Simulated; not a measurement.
Program: an electronic-structure code.

input.yaml

```yaml
crystal:
  lattice:
    - [5.048742, 0.0, 0.0]
    - [2.524371, 4.372339, 0.0]
    - [0.0, 0.0, 15.676426]
  atoms:
    - { symbol: H, position: [0.1666667, 0.1666667, 0.0637901] }
    - { symbol: H, position: [0.6666667, 0.1666667, 0.0637901] }
    - { symbol: H, position: [0.1666667, 0.6666667, 0.0637901] }
    - { symbol: H, position: [0.6666667, 0.6666667, 0.0637901] }
    - { symbol: C, position: [0.1666667, 0.1666667, 0.1339591] }
    - { symbol: C, position: [0.6666667, 0.1666667, 0.1339591] }
    - { symbol: C, position: [0.1666667, 0.6666667, 0.1339591] }
    - { symbol: C, position: [0.6666667, 0.6666667, 0.1339591] }
    - { symbol: C, position: [-0.1666667, 0.3333333, 0.1668292] }
    - { symbol: C, position: [0.3333333, 0.3333333, 0.1668292] }
    - { symbol: C, position: [-0.1666667, 0.8333333, 0.1668292] }
    - { symbol: C, position: [0.3333333, 0.8333333, 0.1668292] }
    - { symbol: C, position: [-0.17060572, 0.33536202, 0.27157945] }
    - { symbol: C, position: [0.32625631, 0.33699166, 0.26742706] }
    - { symbol: C, position: [-0.17141418, 0.83580737, 0.26892577] }
    - { symbol: C, position: [0.32591738, 0.83687443, 0.26731408] }
    - { symbol: C, position: [-0.00734786, 0.00370505, 0.28964362] }
    - { symbol: C, position: [0.49196148, 0.00375235, 0.29817002] }
    - { symbol: C, position: [-0.00724485, 0.50385119, 0.28920582] }
    - { symbol: C, position: [0.49116184, 0.5044866, 0.30192561] }
    - { symbol: Si, position: [0.49987352, 0.50425759, 0.42510943] }
    - { symbol: H, position: [0.49205776, 0.00375575, 0.3682137] }
    - { symbol: H, position: [0.82521468, 0.37589791, 0.45254281] }
    - { symbol: H, position: [0.31108175, 0.82167332, 0.45942388] }
    - { symbol: H, position: [0.37201001, 0.32051211, 0.46316744] }
basis:
  ecutwfc: 420.0
kpoints:
  mp_grid: { grid: [3, 3, 1] }
hamiltonian:
  xc: pbe
  pseudopotentials: { kind: paw, paw: { folder: soft_1 } }
scf:
  occupations: { method: gaussian, width: 0.05 }
  lower_state_search: "off"
  max_iter: 100
neb:
  images: 0
  f_tol: 0.03
  initial_path: idpp
  max_iterations: 8
  constraints: [{ sites: [0, 1, 2, 3, 4, 5, 6, 7, 8, 9, 10, 11] }]
  final_atoms:
    - { symbol: H, position: [0.16666668, 0.16666667, 0.06379005] }
    - { symbol: H, position: [0.66666673, 0.16666667, 0.06379005] }
    - { symbol: H, position: [0.16666669, 0.6666667, 0.06379005] }
    - { symbol: H, position: [0.66666673, 0.6666667, 0.06379005] }
    - { symbol: C, position: [0.16666668, 0.16666667, 0.13395911] }
    - { symbol: C, position: [0.66666673, 0.16666667, 0.13395911] }
    - { symbol: C, position: [0.16666669, 0.6666667, 0.13395911] }
    - { symbol: C, position: [0.66666673, 0.6666667, 0.13395911] }
    - { symbol: C, position: [-0.16666667, 0.33333335, 0.16682917] }
    - { symbol: C, position: [0.33333337, 0.33333335, 0.16682917] }
    - { symbol: C, position: [-0.16666666, 0.83333337, 0.16682917] }
    - { symbol: C, position: [0.33333338, 0.83333337, 0.16682917] }
    - { symbol: C, position: [-0.16664152, 0.3307866, 0.26553563] }
    - { symbol: C, position: [0.32864007, 0.33572924, 0.26277402] }
    - { symbol: C, position: [-0.1666497, 0.83593676, 0.26554843] }
    - { symbol: C, position: [0.33990245, 0.83010572, 0.27113776] }
    - { symbol: C, position: [0.0062522, -0.00308674, 0.29666655] }
    - { symbol: C, position: [0.50169065, 0.00906577, 0.3003846] }
    - { symbol: C, position: [-0.0058088, 0.50294187, 0.29515927] }
    - { symbol: C, position: [0.50171022, 0.48938759, 0.3003669] }
    - { symbol: Si, position: [0.50718077, 0.24675136, 0.40241872] }
    - { symbol: H, position: [0.98734481, 0.50632476, 0.36520728] }
    - { symbol: H, position: [1.00867265, -0.00427652, 0.36689571] }
    - { symbol: H, position: [0.23737128, 0.38230394, 0.46096684] }
    - { symbol: H, position: [0.76335931, 0.11880139, 0.46643656] }
  order_check: true
```

Command:

```bash
$ dft run input.yaml --threads 1 --pin off --max-ram 3072MiB --backend cpu --events-out ev --progress --plain --runs-dir out
```

Task: What does the program answer?

Result: The input was rejected before any iteration.

```
Error: invalid value for `neb.images`: must be ≥ 1; got 0
```

Timing: the PBE path search behind this (25 atoms in its input) lasted 0.03 s of wall time on one thread of Arm Neoverse V1. The host was shared with other jobs. The program was a development build.
